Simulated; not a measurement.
All-electron atom: the francium ion Fr2+ in [Hg] 6p5.

Calculated with a radial shooting solver on a logarithmic mesh with Libxc functionals: Dirac Kohn-Sham, LB94 model potential, spin-unpolarised, spherical densities, finite nucleus; open shells fill j = l - 1/2 first; Fermi nuclear charge, rms radius 5.6951 fm.

Energy parts (eV):
kinetic: 789903.56
electron-nucleus: -1689971.87
Hartree: 250145.79
(The LB94 potential has no energy functional, so no total or exchange-correlation energy is given.)

Orbitals (lengths in bohr, moments of r in powers of bohr; <r^-3> diverges for s and p1/2):
| orbital | occ. | eigenvalue (eV) | <r^4> | <r^-3> |
|---|---|---|---|---|
| 1s1/2 | 2 | -101436.5 | 2.613e-07 | - |
| 2s1/2 | 2 | -18577.07 | 0.00003639 | - |
| 2p1/2 | 2 | -17907.11 | 0.00002106 | - |
| 2p3/2 | 4 | -14976.85 | 0.00003666 | 29040 |
| 3s1/2 | 2 | -4606.074 | 0.001300 | - |
| 3p1/2 | 2 | -4295.877 | 0.001111 | - |
| 3p3/2 | 4 | -3631.708 | 0.001664 | 7024 |
| 3d3/2 | 4 | -3121.526 | 0.001071 | 1244 |
| 3d5/2 | 6 | -2982.903 | 0.001205 | 986.4 |
| 4s1/2 | 2 | -1131.362 | 0.02760 | - |
| 4p1/2 | 2 | -993.5206 | 0.02848 | - |
| 4p3/2 | 4 | -826.6417 | 0.04146 | 1773 |
| 4d3/2 | 4 | -601.4483 | 0.04532 | 291.6 |
| 4d5/2 | 6 | -570.3075 | 0.05045 | 225.1 |
| 4f5/2 | 6 | -276.1553 | 0.06138 | 53.39 |
| 4f7/2 | 8 | -268.4447 | 0.06482 | 50.28 |
| 5s1/2 | 2 | -245.1765 | 0.5549 | - |
| 5p1/2 | 2 | -194.1993 | 0.6965 | - |
| 5p3/2 | 4 | -157.5481 | 1.046 | 383.9 |
| 5d3/2 | 4 | -83.6644 | 2.095 | 48.65 |
| 5d5/2 | 6 | -78.5762 | 2.381 | 36.81 |
| 6s1/2 | 2 | -49.8997 | 15.80 | - |
| 6p1/2 | 2 | -36.4519 | 27.84 | - |
| 6p3/2 | 3 | -31.0833 | 44.41 | 54.37 |

The highest occupied level is 6p3/2 at -31.083 eV. The density falls to 0.001 e/bohr^3 at r = 3.94 bohr. Summed over all electrons, <r^2> = 55.88 bohr^2, which gives a Langevin (diamagnetic) susceptibility term of -44.3 x 10^-6 cm^3/mol. For comparison, the ionisation energy in NIST's Atomic Spectra Database is 34 eV (semi-empirical). In exact Kohn-Sham theory the highest level is minus the ionisation energy, but local and semilocal functionals leave it too shallow, through self-interaction and a potential that decays too fast; potentials with the right tail come closer. The electron density at the nucleus is 4.09e+06 e/bohr^3.

Beside tabulated values, note that spin-unpolarised runs miss the spin-polarisation part of the exchange energy of open shells.

The run behind this took 0.21 s (wall time) on one thread (processor not recorded).
